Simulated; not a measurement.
Results of a calculation; reference values are marked as such.
Species: Am54+. Configuration: [Kr] 4d5. Code: a radial shooting solver on a logarithmic mesh with Libxc functionals. Model: Dirac Kohn-Sham, PBE, spin-unpolarised, spherical densities, point nucleus; open shells are shared between the two j in proportion to 2j + 1.

Spin-orbit splittings of the eigenvalues, e(l+1/2) - e(l-1/2), with zeta = 2 splitting/(2l+1) and mean radii in bohr:

[
 {"shell": "2p", "occ.": "6", "splitting (eV)": "4503", "zeta (eV)": "3002", "<r> j=l-1/2": "0.04330", "<r> j=l+1/2": "0.05394"},
 {"shell": "3p", "occ.": "6", "splitting (eV)": "1073", "zeta (eV)": "715.2", "<r> j=l-1/2": "0.1300", "<r> j=l+1/2": "0.1482"},
 {"shell": "3d", "occ.": "10", "splitting (eV)": "215.0", "zeta (eV)": "86.01", "<r> j=l-1/2": "0.1274", "<r> j=l+1/2": "0.1327"},
 {"shell": "4p", "occ.": "6", "splitting (eV)": "350.0", "zeta (eV)": "233.4", "<r> j=l-1/2": "0.2766", "<r> j=l+1/2": "0.3040"},
 {"shell": "4d", "occ.": "5", "splitting (eV)": "70.25", "zeta (eV)": "28.10", "<r> j=l-1/2": "0.2909", "<r> j=l+1/2": "0.2983"},
 {"shell": "5p", "occ.": "0", "splitting (eV)": "151.0", "zeta (eV)": "100.6", "<r> j=l-1/2": "0.4848", "<r> j=l+1/2": "0.5205"}
]

Time and hardware: the run behind this took 0.12 s of wall time on one thread (processor not recorded).
